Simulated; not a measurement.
Values are calculated unless marked as measured or tabulated.
All-electron atom: Po72+ in [Ne] 3s2.

Code: a radial shooting solver on a logarithmic mesh with Libxc functionals. Model: scalar-relativistic Kohn-Sham, r2SCAN, spin-polarised, spherical densities, finite nucleus; meta-GGA in the generalised Kohn-Sham scheme; Fermi nuclear charge, rms radius 5.5628 fm.

Energy parts (eV):
| part | energy |
|---|---|
| total | -418959.99 |
| kinetic | 496880.48 |
| electron-nucleus | -941313.99 |
| Hartree | 30128.78 |
| exchange-correlation | -4655.26 |

Orbitals (lengths in bohr, moments of r in powers of bohr):
| orbital | occ. | eigenvalue (eV) | <r^2> |
|---|---|---|---|
| 1s | 2 | -100053.4 | 0.0003351 |
| 2s | 2 | -23258.43 | 0.004931 |
| 2p | 6 | -20820.72 | 0.004198 |
| 3s | 2 | -9521.374 | 0.02762 |
| 3p | 0 | -8807.447 | 0.02757 |
| 4s | 0 | -5056.375 | 0.09270 |

The highest occupied level is 3s at -9521.4 eV. For comparison, the ionisation energy in NIST's Atomic Spectra Database is 9550 eV (theoretical). In exact Kohn-Sham theory the highest level is minus the ionisation energy; the functional's error, spin-orbit coupling or QED terms that a run lacks, the filling of open shells and the uncertainty of a tabulated value can all part the two. Summed over all electrons, <r^2> = 0.09095 bohr^2, which gives a Langevin (diamagnetic) susceptibility term of -0.072 x 10^-6 cm^3/mol.

Beside tabulated values, note that scalar-relativistic runs lack spin-orbit coupling.

Timing: the calculation behind this took 0.1 s of wall time on one thread (processor not recorded).
